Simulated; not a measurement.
Computed with an electronic-structure code on PBE0-D4/def2-TZVP structures; ΔE is electronic, products minus reactants. CCSD(T)/CBS is the MP2 limit (def2-TZVPP, def2-QZVPP) plus CCSD(T) − MP2 in def2-TZVPP, frozen cores. This one scheme is used for every species. DFT in def2-TZVPP. B3LYP here is the variant with VWN-RPA as its local correlation; programs differ in this. Triplets are unrestricted, without spin–orbit coupling. For Ge outer-core shells are correlated without core-valence functions, which leaves a few kJ/mol of doubt a bond. Scalar relativity is left out up to krypton. One conformer a species, not always the lowest.

Consider the formal loss of a carbene: `F[CH2][GeH2][GeH3]` → `[CH2]` (triplet) + `[F][GeH2][GeH3]`.

`F[CH2][GeH2][GeH3]`:

Z-matrix (Å, degrees):
```
C
Ge 1 1.981
F 1 1.387 2 110.0
H 1 1.093 2 110.4 3 -119.5
H 1 1.093 2 111.1 3 119.8
Ge 2 2.421 1 109.5 3 50.7
H 2 1.542 1 107.6 3 171.5
H 2 1.539 1 109.2 3 -70.9
H 6 1.538 2 109.7 1 54.3
H 6 1.535 2 110.5 1 -65.8
H 6 1.537 2 110.3 1 173.8
```

`[CH2]` (triplet):

Cartesian coordinates in Å:
```
C 0.095 0.133 -0.222
H -0.370 0.796 0.492
H 0.274 -0.929 -0.270
```

`[F][GeH2][GeH3]`:

Z-matrix (Å, degrees):
```
Ge
Ge 1 2.424
F 1 1.750 2 106.5
H 1 1.539 2 114.0 3 -115.9
H 1 1.539 2 114.0 3 115.9
H 2 1.537 1 109.0 3 179.5
H 2 1.534 1 109.7 3 59.9
H 2 1.534 1 109.8 3 -60.8
```

CCSD(T)/CBS gives +72.8 kcal/mol.

Question: Another level gave +35.5 kcal/mol. Which?
A. B3LYP/def2-TZVPP
B. r2SCAN/def2-TZVPP
C. HF/def2-TZVPP
D. PBE0/def2-TZVPP

Answer: C. HF/def2-TZVPP 35.5, B3LYP 69.0, r2SCAN 67.0, PBE0 71.9 kcal/mol.

Largest T1 diagnostic among the species: 0.012.

The D4 term adds +2.5 kcal/mol with B3LYP and +1.4 kcal/mol with PBE0; it sums over pairs of atoms, weighted by their polarisabilities, and B3LYP, whose exchange is more repulsive, gets the larger term. In def2-TZVPP, CCSD(T) changes the Hartree–Fock value by +35.0 kcal/mol (the triples alone add +2.9 kcal/mol) and MP2 changes it by +36.4 kcal/mol.

CCSD(T)/CBS has its own doubt, a few kJ/mol and more with outer-core shells, so smaller differences from it don't rank the levels.

Wall times of runs on species here (3 to 11 atoms): PBE0-D4/def2-TZVPP single point (3 runs), 0.5 to 6 s each on 2 to 4 threads; CCSD(T)/def2-QZVPP single point, 5.5 s on 2 threads; MP2/def2-QZVPP single point (2 runs), 4.5 to 11 s each on 2 to 4 threads, plus one NVIDIA H100 GPU for one of the runs; PBE0-D4/def2-TZVP vibrational analysis (2 runs), 1.9 to 56 s each on 2 to 4 threads. They ran on AMD EPYC 7R13 or Arm Neoverse V2. The hosts and some GPUs were shared, and the program was a development build.
